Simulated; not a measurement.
Results of a calculation; reference values are marked as such.
Species: Rn III. Configuration: [Xe] 4f13.5 5d9.5 6s1 6p6 (fractional occupations, a model configuration).

Level of theory: scalar-relativistic Kohn-Sham, PBE, spin-unpolarised, spherical densities, point nucleus (a radial shooting solver on a logarithmic mesh with Libxc functionals).

Energy parts (hartree):
part                       energy
total                 -23549.9941
kinetic                27030.3299
electron-nucleus      -59006.1625
Hartree                 8843.7535
exchange-correlation    -417.9151

Orbitals (lengths in bohr, moments of r in powers of bohr; r(max) is where P^2 peaks; r(90%) holds 90 % of the orbital's charge):
orbital,occ.,eigenvalue (hartree),<r^4>,r(max),<r>,r(90%)
1s,2,-3626.815,2.776e-07,0.009115,0.01503,0.0277
2s,2,-661.5894,0.00003926,0.05339,0.06322,0.0985
2p,6,-560.9423,0.00003376,0.04490,0.05800,0.0948
3s,2,-163.3686,0.001397,0.1507,0.1631,0.239
3p,6,-134.9227,0.001598,0.1519,0.1660,0.248
3d,10,-107.7401,0.001228,0.1239,0.1506,0.233
4s,2,-39.98110,0.02933,0.3371,0.3561,0.509
4p,6,-30.65427,0.03976,0.3573,0.3810,0.551
4d,10,-20.43680,0.05150,0.3616,0.3975,0.590
4f,13.5,-9.31571,0.06897,0.3197,0.4042,0.633
5s,2,-8.54388,0.5976,0.7161,0.7627,1.08
5p,6,-5.78570,0.9984,0.7951,0.8602,1.23
5d,9.5,-2.71772,2.415,0.9205,1.045,1.54
6s,1,-1.61894,16.87,1.591,1.750,2.49
6p,6,-1.00323,39.86,1.914,2.151,3.10

The highest occupied level is 6p at -27.299 eV. The density falls to 0.001 e/bohr^3 at r = 4.03 bohr.

The calculation behind this needed 0.17 s of wall time on one thread (processor not recorded).
